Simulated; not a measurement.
Two members of one family (Oligo(furan), silylethynyl ends), computed with an electronic-structure code in the gas phase. Binding counts from free atoms in the multiplicity of their measured ground term, without zero-point energy. Sets without diffuse functions give affinities that are too small. A dash marks a value that wasn't run or was left out as unsound. The structures are stationary points that may keep the symmetry of their start. Remarks come from the PBE and PBE0 runs and from stability tests at other levels; not every state was tested. A HOMO above zero means that the electron is unbound at that level and held by the basis, or that self-interaction error raises the level; the energy of removing that electron tells which.

First: C[Si](C)(C)C#Cc1ccc(-c2ccc(-c3ccc(-c4ccc(C#C[Si](C)(C)C)o4)o3)o2)o1 (singlet, charge 0, PBE-D4/def2-SVP geometry).

Cartesian coordinates in Å:
```
C -10.4006 -4.7631 2.3435
Si -9.1025 -4.0063 3.4903
C -9.7452 -2.4047 4.2629
C -8.6123 -5.2374 4.8395
C -7.6060 -3.6026 2.4814
C -6.6042 -3.3353 1.8056
C -5.4744 -3.0479 1.0191
C -5.0563 -3.5107 -0.2261
C -3.8275 -2.8627 -0.5181
C -3.5593 -2.0377 0.5701
C -2.4801 -1.1432 0.8644
C -2.2054 -0.3161 1.9472
C -0.9753 0.3314 1.6554
C -0.5690 -0.1375 0.4116
C 0.5714 0.1360 -0.4098
C 0.9776 -0.3335 -1.6545
C 2.2078 0.3146 -1.9455
C 2.4806 1.1428 -0.8632
C 3.5589 2.0390 -0.5698
C 3.8272 2.8658 0.5173
C 5.0551 3.5140 0.2265
C 5.4736 3.0504 -1.0183
C 6.6038 3.3365 -1.8053
C 7.6056 3.6033 -2.4819
Si 9.1024 4.0057 -3.4912
C 10.2083 5.1499 -2.4723
C 8.5449 4.8616 -5.0822
C 10.0025 2.3920 -3.8939
O 4.5491 2.1445 -1.5009
O 1.4853 1.0343 0.0726
O -1.4848 -1.0351 -0.0722
O -4.5490 -2.1435 1.5025
H -10.6801 -4.0564 1.5367
H -11.3184 -5.0187 2.9122
H -10.0204 -5.6923 1.8702
H -8.9715 -1.9371 4.9052
H -10.6376 -2.6060 4.8901
H -10.0291 -1.6724 3.4798
H -7.8225 -4.8144 5.4929
H -8.2240 -6.1770 4.3974
H -9.4872 -5.4890 5.4753
H -5.5966 -4.2368 -0.8422
H -3.2011 -2.9738 -1.4081
H -2.8318 -0.2045 2.8381
H -0.4341 1.0579 2.2711
H 0.4374 -1.0610 -2.2685
H 2.8342 0.2035 -2.8355
H 3.1994 2.9774 1.4072
H 5.5945 4.2416 0.8417
H 10.5252 4.6623 -1.5283
H 9.6792 6.0892 -2.2137
H 11.1212 5.4170 -3.0452
H 8.0100 5.8059 -4.8576
H 9.4185 5.1007 -5.7232
H 7.8600 4.2106 -5.6630
H 10.3287 1.8774 -2.9674
H 9.3430 1.7001 -4.4551
H 10.9011 2.5915 -4.5148
```

```json
{"level": "PBE-D4/def2-SVP", "HOMO (eV)": "-4.43", "LUMO (eV)": "-2.54", "gap (eV)": "1.90", "vertical IE (eV)": "–", "vertical EA (eV)": "–", "vertical triplet (eV)": "–", "binding per atom (eV)": "5.11"}
{"level": "PBE-D4/def2-TZVP", "HOMO (eV)": "-4.48", "LUMO (eV)": "-2.64", "gap (eV)": "1.84", "vertical IE (eV)": "6.02", "vertical EA (eV)": "1.22", "vertical triplet (eV)": "1.70", "binding per atom (eV)": "5.04"}
{"level": "r2SCAN-D4/def2-TZVP", "HOMO (eV)": "-4.57", "LUMO (eV)": "-2.61", "gap (eV)": "1.96", "vertical IE (eV)": "–", "vertical EA (eV)": "–", "vertical triplet (eV)": "–", "binding per atom (eV)": "4.89"}
{"level": "PBE0-D4/def2-SVP", "HOMO (eV)": "-5.21", "LUMO (eV)": "-1.98", "gap (eV)": "3.23", "vertical IE (eV)": "–", "vertical EA (eV)": "–", "vertical triplet (eV)": "–", "binding per atom (eV)": "4.99"}
{"level": "PBE0-D4/def2-TZVP", "HOMO (eV)": "-5.19", "LUMO (eV)": "-2.03", "gap (eV)": "3.16", "vertical IE (eV)": "6.23", "vertical EA (eV)": "1.09", "vertical triplet (eV)": "1.90", "binding per atom (eV)": "4.92"}
```

Remarks: HOMO above zero (-1 doublet).

Second: C[Si](C)(C)C#Cc1ccc(-c2ccc(-c3ccc(-c4ccc(-c5ccc(-c6ccc(C#C[Si](C)(C)C)o6)o5)o4)o3)o2)o1 (singlet, charge 0, PBE-D4/def2-SVP geometry).

```xyz
72

C    -9.888    3.422   -7.483
Si   -9.258    2.173   -8.753
C    -8.967    3.005  -10.426
C   -10.478    0.740   -8.938
C    -7.643    1.503   -8.150
C    -6.556    1.046   -7.772
C    -5.316    0.512   -7.382
C    -4.351   -0.215   -8.076
C    -3.301   -0.486   -7.162
C    -3.681    0.091   -5.954
C    -3.043    0.153   -4.674
C    -3.403    0.722   -3.458
C    -2.342    0.444   -2.553
C    -1.396   -0.282   -3.270
C    -0.128   -0.845   -2.921
C     0.815   -1.571   -3.640
C     1.876   -1.850   -2.739
C     1.520   -1.281   -1.519
C     2.181   -1.235   -0.249
C     3.400   -1.744    0.192
C     3.521   -1.381    1.558
C     2.368   -0.670    1.876
C     1.911   -0.049    3.080
C     0.760    0.665    3.400
C     0.884    1.026    4.768
C     2.103    0.515    5.204
C     2.769    0.558    6.475
C     2.410    1.131    7.693
C     3.469    0.849    8.592
C     4.420    0.121    7.880
C     5.663   -0.427    8.246
C     6.755   -0.902    8.582
Si    8.385   -1.607    9.098
C     8.294   -3.493    8.986
C     8.714   -1.063   10.879
C     9.724   -0.944    7.939
O     3.982   -0.054    6.583
O     2.726   -0.139    4.175
O     1.555   -0.581    0.778
O     0.300   -0.670   -1.632
O    -1.821   -0.459   -4.560
O    -4.896    0.696   -6.078
H   -10.038    2.945   -6.494
H    -9.171    4.258   -7.355
H   -10.859    3.847   -7.812
H    -9.916    3.417  -10.828
H    -8.241    3.838  -10.333
H    -8.566    2.282  -11.164
H   -10.643    0.231   -7.967
H   -11.459    1.107   -9.306
H   -10.101   -0.012   -9.660
H    -4.419   -0.509   -9.129
H    -2.371   -1.034   -7.345
H    -4.328    1.274   -3.262
H    -2.261    0.731   -1.501
H     0.734   -1.858   -4.693
H     2.796   -2.404   -2.948
H     4.117   -2.313   -0.410
H     4.343   -1.604    2.246
H    -0.064    0.889    2.717
H     0.170    1.595    5.373
H     1.489    1.687    7.900
H     3.549    1.137    9.645
H     9.260   -3.948    9.292
H     7.499   -3.893    9.647
H     8.074   -3.819    7.950
H     9.687   -1.465   11.233
H     8.750    0.042   10.957
H     7.921   -1.430   11.561
H     9.775    0.164    7.983
H    10.718   -1.347    8.222
H     9.520   -1.235    6.889
```

Estimate the same table for the second.


```tsv
level	HOMO (eV)	LUMO (eV)	gap (eV)	vertical IE (eV)	vertical EA (eV)	vertical triplet (eV)	binding per atom (eV)
PBE-D4/def2-SVP	-4.25	-2.59	1.67	–	–	–	5.26
PBE-D4/def2-TZVP	-4.30	-2.69	1.61	5.64	1.47	1.51	5.18
r2SCAN-D4/def2-TZVP	-4.37	-2.66	1.71	–	–	–	5.01
PBE0-D4/def2-SVP	-4.99	-2.04	2.95	–	–	–	5.12
PBE0-D4/def2-TZVP	-4.96	-2.10	2.86	5.88	1.28	1.77	5.05
```

Wall-clock times with 58 to 72 atoms in the input: PBE-D4/def2-SVP single point (2 runs), 6.5 to 11 s each; PBE0-D4/def2-SVP single point (2 runs), 7.5 to 13 s each; r2SCAN-D4/def2-TZVP single point (2 runs), 12 to 17 s each; PBE-D4/def2-TZVP single point (8 runs), 12 to 22 s each; PBE0-D4/def2-TZVP single point (8 runs), 12 to 48 s each; PBE-D4/def2-SVP relaxation (2 runs), 34 to 52 s each. They ran on one NVIDIA H100 GPU, with 2 to 4 threads of AMD EPYC 7R13. Launch command of the longest: `dft run in.yaml --threads 4 --pin off --events-out ev --progress --plain --max-ram 66560MiB --backend cuda --devices 0, --max-vram 37GiB`. Each time covers all that its run computed. The hosts and some GPUs were shared with other jobs. The program was a development build.
